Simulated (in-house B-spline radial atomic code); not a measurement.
Settings and results of a run for Lr⁵⁺ (an excited or competing configuration). Method: Dirac-Hartree-Fock, average of configuration, Fermi nucleus of rms radius 5.94651 fm. Calculated with a radial B-spline atomic code at the basis-set limit.

Command:
```bash
python run_scf.py task.json out
```
Settings (nuclear radius in fm, mass in u):
```
Z                103
configuration    [Xe] 4f14 5d9 5f12 6s2 6p6 9p1
hamiltonian      dirac
method           hf
spin_polarised   False
nucleus          fermi
rms_radius       5.94651
atomic_mass      266.11987
speed_of_light   137.035999084
```

Output (hartree, bohr):
```
 radial grid: 80 intervals, B-splines of order 8, outer radius 60 bohr

 iter        energy (Eh)    residual
    1      -37661.266188    2.80e+00
    2      -37683.566878    7.06e-01
    3      -37692.813903    2.05e-01
    4      -37693.386351    7.22e-02
    5      -37693.444306    1.54e-02
    6      -37693.450361    5.81e-03
    7      -37693.451077    6.99e-04
    8      -37693.451094    2.24e-04
    9      -37693.451095    5.80e-06
   10      -37693.451095    6.42e-07

 total energy                    -37693.45110
 kinetic                           49571.2227
 electron-nucleus                -100212.3416
 electron-electron                 12947.6678

 first-order corrections (not in the total)
   Gaunt                            63.9783
   retardation                      -6.6299
   frequency dependence             -1.7360
   self-energy                      56.5751
   Uehling                         -17.0912
   Wichmann-Kroll                    1.0191
   recoil                            0.0412

 orbital      occ     eigenvalue          <r>       <r^2>       <1/r>       <r^4>     <1/r^3>       r_max    small
 1s1/2      2.000     -5669.5195    0.0114312  0.00018702     152.528 1.04699e-07           -    0.006498  1.67e-01
 2s1/2      2.000     -1118.0577     0.047028  0.00269806     39.6944 1.33116e-05           -     0.04044  4.03e-02
 2p1/2      2.000     -1082.0866    0.0373889  0.00180532     39.7624 7.31915e-06           -     0.02777  4.06e-02
 2p3/2      4.000      -830.8657    0.0492024  0.00295577      25.999 1.72643e-05     53587.5     0.03821  3.25e-02
 3s1/2      2.000      -297.9808     0.123259   0.0175706     14.2071 0.000472818           -       0.115  1.40e-02
 3p1/2      2.000      -281.4046     0.114993   0.0155896     14.1326 0.000392381           -      0.1057  1.40e-02
 3p3/2      4.000      -221.3361     0.136007   0.0215597     10.4853 0.000730396     14024.6       0.126  1.17e-02
 3d3/2      4.000      -195.8908     0.116662   0.0159873     10.3663 0.000451157     2511.44     0.09614  1.15e-02
 3d5/2      6.000      -184.7058     0.122638     0.01754     9.72777 0.000533155     1796.52      0.1014  1.10e-02
 4s1/2      2.000       -84.9268      0.26545   0.0797152     6.07402  0.00907981           -       0.255  5.30e-03
 4p1/2      2.000       -77.1178      0.26214   0.0783945     5.96915  0.00898331           -      0.2501  5.20e-03
 4p3/2      4.000       -60.4139     0.300668    0.102768     4.75499   0.0153167     3962.23      0.2876  4.34e-03
 4d3/2      4.000       -48.2058      0.29412   0.0996805     4.57203   0.0151955     682.581      0.2743  4.10e-03
 4d5/2      6.000       -45.2793     0.305158    0.107071     4.34648   0.0174618     473.511      0.2847  3.90e-03
 5s1/2      2.000       -22.9423     0.538125    0.323734     2.74735    0.145973           -      0.5166  1.84e-03
 5p1/2      2.000       -19.5615     0.552624    0.342986     2.63764    0.166701           -      0.5257  1.74e-03
 5p3/2      4.000       -15.1290     0.630603    0.446176      2.1822     0.28232      1021.2      0.5979  1.42e-03
 4f5/2      6.000       -29.2243     0.286585   0.0951618     4.10832   0.0155407     123.947      0.2365  3.53e-03
 4f7/2      8.000       -28.4074     0.291795   0.0984973     4.02408   0.0165809     114.167      0.2409  3.45e-03
 5d3/2      3.600       -10.1656     0.682734    0.528783     1.97055    0.416177     154.717       0.629  1.20e-03
 5d5/2      5.400        -9.4928     0.708544    0.569212     1.88112    0.482349     105.308      0.6515  1.12e-03
 5f5/2      5.143        -3.7645     0.883151    0.911994     1.47004     1.43194     18.0345      0.7382  7.24e-04
 5f7/2      6.857        -3.6480     0.903086    0.954085     1.43469     1.57225     16.2734      0.7523  6.95e-04
 6s1/2      2.000        -5.8499      1.13908     1.44531     1.19677     2.93682           -       1.061  5.01e-04
 6p1/2      2.000        -4.6388      1.22241     1.66931     1.10505     3.97047           -       1.126  4.39e-04
 6p3/2      4.000        -3.7270      1.41952     2.24517    0.915265     7.14313     191.553       1.304  3.26e-04
 9p1/2      0.333        -0.6154      7.23537     58.1758    0.184818     4422.39           -       7.707  2.67e-05
 9p3/2      0.667        -0.5770      7.72412     66.2765    0.171926      5724.7     8.90904        8.27  2.40e-05
```

Cost of the run: 1.3 s on 1 thread of Intel(R) Xeon(R) 6975P-C, with other jobs on the host.

For the Dirac Hamiltonian the kinetic term is c α·p + (β - 1)c².
